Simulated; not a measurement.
Values are calculated unless marked as measured or tabulated.
Rn+, configuration [Hg] 6p5 (the NIST ground configuration).

Code: a radial shooting solver on a logarithmic mesh with Libxc functionals. Model: scalar-relativistic Kohn-Sham, r2SCAN, spin-polarised, spherical densities, finite nucleus; open shells are filled with parallel spins first (spin-orbit coupling, left out, can overturn this in heavy ions); meta-GGA in the generalised Kohn-Sham scheme; Fermi nuclear charge, rms radius 5.6915 fm.

Energy parts (eV):
| part | energy |
|---|---|
| total | -640822.00 |
| kinetic | 734353.42 |
| electron-nucleus | -1606539.73 |
| Hartree | 242787.35 |
| exchange-correlation | -11423.05 |

Orbitals (lengths in bohr, moments of r in powers of bohr):
\begin{tabular}{lrrr}
orbital & occ. & eigenvalue (eV) & <r^2> \\ \hline
1s up & 1 & -98678.50 & 0.0003154 \\
1s down & 1 & -98678.46 & 0.0003154 \\
2s up & 1 & -18010.24 & 0.004752 \\
2s down & 1 & -18010.24 & 0.004752 \\
2p up & 3 & -15275.43 & 0.004120 \\
2p down & 3 & -15275.41 & 0.004120 \\
3s up & 1 & -4437.347 & 0.03043 \\
3s down & 1 & -4437.336 & 0.03043 \\
3p up & 3 & -3660.930 & 0.03194 \\
3p down & 3 & -3660.914 & 0.03194 \\
3d up & 5 & -2914.208 & 0.02653 \\
3d down & 5 & -2914.191 & 0.02653 \\
4s up & 1 & -1072.889 & 0.1434 \\
4s down & 1 & -1072.857 & 0.1434 \\
4p up & 3 & -817.6611 & 0.1650 \\
4p down & 3 & -817.6288 & 0.1650 \\
4d up & 5 & -535.4592 & 0.1830 \\
4d down & 5 & -535.4221 & 0.1830 \\
4f up & 7 & -228.4478 & 0.1964 \\
4f down & 7 & -228.4058 & 0.1964 \\
5s up & 1 & -214.5646 & 0.6648 \\
5s down & 1 & -214.4698 & 0.6652 \\
5p up & 3 & -140.1587 & 0.8539 \\
5p down & 3 & -140.0980 & 0.8537 \\
5d up & 5 & -56.8188 & 1.328 \\
5d down & 5 & -56.7016 & 1.320 \\
6s up & 1 & -31.8224 & 3.857 \\
6s down & 1 & -31.0151 & 3.838 \\
6p up & 3 & -16.6770 & 6.147 \\
6p down & 2 & -15.8040 & 6.225 \\
\end{tabular}

The highest occupied level is 6p down at -15.804 eV. For comparison, the ionisation energy in NIST's Atomic Spectra Database is 19.0 eV (theoretical). In exact Kohn-Sham theory the highest level is minus the ionisation energy, but local and semilocal functionals leave it too shallow, through self-interaction and a potential that decays too fast; potentials with the right tail come closer. The electron density at the nucleus is 4.092e+06 e/bohr^3 (large components only). The spin density at the nucleus is -7.10 e/bohr^3 (1s -0.86, 2s 0.41, 3s 0.57, 4s 0.55, 5s 2.36, 6s -10.13). The density falls to 0.001 e/bohr^3 at r = 4.25 bohr. Spin moment in Bohr magnetons: 1.

Timing: the calculation behind this took 0.28 s of wall time on one thread (processor not recorded).
